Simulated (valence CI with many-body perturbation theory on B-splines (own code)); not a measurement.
**A CI+MBPT run for Fr5+**

Computed by configuration interaction combined with many-body perturbation theory (CI+MBPT): four valence electrons over a frozen Dirac-Fock core [Xe] 4f14 5d10, radial functions for each j: 6 s, 6 p, 5 d, 3 f, 1 g, with the one-electron correlation potential Σ1 (screened to all orders), the two-electron term Σ2, the three-electron term Σ3, Breit, model QED; selected single and double excitations, second order for the rest, scaled by the run's own slope (own B-spline code, finite nucleus).

Command, and the settings that its task file holds:

```sh
python run_cv.py task.json out
```

```
atom Fr  Z=87  mass_number=223  rms_radius_fm=5.6951
core [Xe] 4f14 5d10
valence 6s2 6p2
avg = 1
basis = S
breit = 1
cap = 20000
capref = 1200
cscale = 1
de = 0.0
dress = 0
eps = 2e-08
extrap = 1
h = 0.27
hh = 1
l2 = 3
lcore = 6
maxit = 60
n2 = 5
natural = 1
nlev = 30
nno = [3, 3, 3, 2, 1]
nroot = 26
nsp = [3, 3, 2, 1, 0]
pt2 = 1
qed = 1
rpa = 1
s1 = 1
s2 = 1
s3 = 1
screen = 1
tol = 2e-05
whole = 1
```

It took 2.5 min on 1 thread of Arm Neoverse N1 (shared host).

Log. The first blocks belong to the next ion, which gives the ionisation energy. Fields: 2J, parity (1 odd), roots, reference size, generating configurations, candidates as configurations/state functions, variational space P, stored matrix elements, Davidson steps; e2 is the range of second-order energies in hartree. The first line gives the box (bohr), its intervals, the orbitals and the steps of their self-consistent field. Window is the range of levels sought, series limit the energy at which the first omitted orbital would enter, core excitation an estimate of the first excitation out of the core, left out the lowest levels not solved, and shifts from estimates the range by which levels moved from their first estimate, all in cm⁻¹.

```
rmax 14.5 intervals 62 orbitals 36 references ['6s2 6p2', '6s 6p3', '6s2 6p 6d', '5f 6s2 6p'] scf 8 t 3.4
2J=1 par=1 roots 2 ref 37 generators 10 cand 1373/1930 P 628/903 nnz 0 it 0
2J=1 par=1 roots 2 ref 37 generators 28 cand 2001/2924 P 1075/1591 nnz 0 it 6
   second order: generators 58 cand 2044/2983 e2 -0.00001 -0.00001
reference levels 300, estimated 107, window 257139 1/cm; series limit 354766, core excitation 402031
2J=0 par=0 roots 3 ref 20 generators 16 cand 3835/6180 P 2065/3117 nnz 6.8e+05 it 4
2J=0 par=0 roots 3 ref 20 generators 48 cand 10382/19415 P 3275/5254 nnz 1.4e+06 it 5
   second order: generators 115 cand 14820/28866 e2 -0.00004 -0.00003
2J=2 par=0 roots 3 ref 32 generators 20 cand 6710/28648 P 1300/3998 nnz 1.6e+06 it 5
2J=2 par=0 roots 3 ref 32 generators 57 cand 12706/55622 P 2893/9916 nnz 6.9e+06 it 8
   second order: generators 131 cand 18030/85246 e2 -0.00008 -0.00005
2J=4 par=0 roots 6 ref 40 generators 38 cand 10029/59866 P 1155/3995 nnz 1.7e+06 it 7
2J=4 par=0 roots 6 ref 40 generators 91 cand 16467/103992 P 3652/16571 nnz 1.8e+07 it 8
   second order: generators 217 cand 21206/143002 e2 -0.00012 -0.00005
2J=4 par=1 roots 8 ref 44 generators 31 cand 7522/43290 P 1141/3995 nnz 1.8e+06 it 8
2J=4 par=1 roots 8 ref 44 generators 89 cand 14057/86727 P 3713/16701 nnz 1.9e+07 it 9
   second order: generators 196 cand 16844/113889 e2 -0.00012 -0.00003
2J=2 par=1 roots 7 ref 38 generators 29 cand 6986/31196 P 1404/3999 nnz 1.6e+06 it 6
2J=2 par=1 roots 7 ref 38 generators 89 cand 14552/67124 P 4147/14559 nnz 1.3e+07 it 8
   second order: generators 209 cand 18087/87313 e2 -0.00009 -0.00004
2J=6 par=0 roots 5 ref 23 generators 27 cand 7781/52356 P 1007/3998 nnz 1.8e+06 it 5
2J=6 par=0 roots 5 ref 23 generators 72 cand 14533/104207 P 3203/16358 nnz 1.9e+07 it 7
   second order: generators 163 cand 19525/145325 e2 -0.00010 -0.00007
2J=6 par=1 roots 4 ref 34 generators 25 cand 6875/45130 P 1080/3993 nnz 1.8e+06 it 8
2J=6 par=1 roots 4 ref 34 generators 63 cand 13492/91322 P 3240/15434 nnz 1.7e+07 it 9
   second order: generators 141 cand 15935/113951 e2 -0.00014 -0.00006
2J=8 par=0 roots 4 ref 15 generators 26 cand 8201/55170 P 1004/3991 nnz 1.9e+06 it 5
2J=8 par=0 roots 4 ref 15 generators 53 cand 12455/82445 P 3110/15231 nnz 1.8e+07 it 7
   second order: generators 131 cand 17331/126985 e2 -0.00012 -0.00007
2J=0 par=1 roots 4 ref 14 generators 24 cand 5816/9839 P 2468/3824 nnz 1e+06 it 5
2J=0 par=1 roots 4 ref 14 generators 70 cand 12383/22731 P 3978/6421 nnz 2.2e+06 it 7
   second order: generators 159 cand 16964/32520 e2 -0.00005 -0.00002
2J=10 par=0 roots 2 ref 4 generators 13 cand 5413/32137 P 1059/3997 nnz 2.1e+06 it 4
2J=10 par=0 roots 2 ref 4 generators 35 cand 8991/55740 P 2138/9083 nnz 8.1e+06 it 5
   second order: generators 83 cand 13352/88975 e2 -0.00008 -0.00007
2J=8 par=1 roots 2 ref 21 generators 14 cand 6059/34586 P 997/3996 nnz 1.9e+06 it 5
2J=8 par=1 roots 2 ref 21 generators 36 cand 10388/69501 P 2189/10429 nnz 9.5e+06 it 6
   second order: generators 90 cand 15992/116910 e2 -0.00009 -0.00008
left out: unestimated 372483, estimated 285121, shifts from estimates -11 to 33
operators 12.9
```

The Davidson iterations converged.

With an open or low-lying f shell, different configurations can be misplaced against each other by up to about 5,000 cm⁻¹. No measured levels were compared; by estimate levels hold to about 250 cm⁻¹ or 0.2 % of their energy and the worst to 1 %, as in measured heavy ions of charge 2 to 7; those with d or f electrons hold less well.

```yaml
Valence_energy: -13.94902 hartree
Ionisation_energy: "68.07 eV (NIST: 67 ± 2 eV (theoretical))"
Reference_configurations_for_the_orbitals: 6s2 6p2, 6s 6p3, 6s2 6p 6d, 5f 6s2 6p
Radial_orbitals: 36
Box_radius: 14.52 bohr
Largest_variational_space: 16701
Lowest_levels: (6s^2 6p1/2^2) J=0 0.0, (6s^2 6p1/2 6p3/2) J=1 42953, (6s^2 6p1/2 6p3/2) J=2 48892, (6s^2 6p3/2^2) J=2 97035, (6s^2 6p3/2^2) J=0 112270, (6s 6p1/2^2 6p3/2) J=2 153870, (6s 6p1/2^2 6p3/2) J=1 172800, (6s 6p1/2 6p3/2^2) J=2 [a] 192350, (6s^2 6p1/2 6d3/2) J=2 196360, (5f5/2 6s^2 6p1/2) J=3 197890, (6s 6p1/2 6p3/2^2) J=3 202170, (5f7/2 6s^2 6p1/2) J=3 203810, (5f7/2 6s^2 6p1/2) J=4 205910, (5f5/2 6s^2 6p1/2) J=2 206580 cm⁻¹
```

Levels are named by their leading jj configuration (3d3/2^4 stands for four electrons in 3d with j = 3/2), which in mixed levels can hold well under half, so a name can repeat and another be missing. Letters in brackets count levels of one name in rising energy.
